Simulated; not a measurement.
Og, configuration [Rn] 5f14 6d10 7s2 7p6 (a chosen configuration; the ground configuration is not known).

Method: non-relativistic Kohn-Sham, PBE, spin-polarised, spherical densities, point nucleus; relativity is left out, which matters for an element this heavy; computed with a radial shooting solver on a logarithmic mesh with Libxc functionals.

Energy parts (hartree):
part                        energy
total                  -46329.8472
kinetic                 46322.7491
electron-nucleus      -109613.0238
Hartree                 17611.7334
exchange-correlation     -651.3059

Orbitals (lengths in bohr, moments of r in powers of bohr):
| orbital | occ. | eigenvalue (hartree) | <r^2> |
|---|---|---|---|
| 1s | 2 | -6190.012 | 0.0002186 |
| 2s | 2 | -1130.215 | 0.003297 |
| 2p | 6 | -1102.194 | 0.002405 |
| 3s | 2 | -310.8413 | 0.01915 |
| 3p | 6 | -296.3750 | 0.01727 |
| 3d | 10 | -269.3172 | 0.01278 |
| 4s | 2 | -91.16665 | 0.07919 |
| 4p | 6 | -83.92450 | 0.07765 |
| 4d | 10 | -70.28424 | 0.07296 |
| 4f | 14 | -51.01146 | 0.06088 |
| 5s | 2 | -24.20446 | 0.2908 |
| 5p | 6 | -20.93186 | 0.3027 |
| 5d | 10 | -14.92984 | 0.3305 |
| 5f | 14 | -7.06196 | 0.3987 |
| 6s | 2 | -4.86703 | 1.151 |
| 6p | 6 | -3.66678 | 1.300 |
| 6d | 10 | -1.66283 | 1.803 |
| 7s | 2 | -0.54624 | 6.242 |
| 7p | 6 | -0.26879 | 8.884 |

The highest occupied level is 7p at -7.314 eV. The density falls to 0.001 e/bohr^3 at r = 4.90 bohr. Virial ratio -V/T = 2.00015. The electron density at the nucleus is 1.196e+06 e/bohr^3. Summed over all electrons, <r^2> = 107.7 bohr^2, which gives a Langevin (diamagnetic) susceptibility term of -85.3 x 10^-6 cm^3/mol.

Cost: the run behind this took 0.35 s of wall time on one thread (processor not recorded).
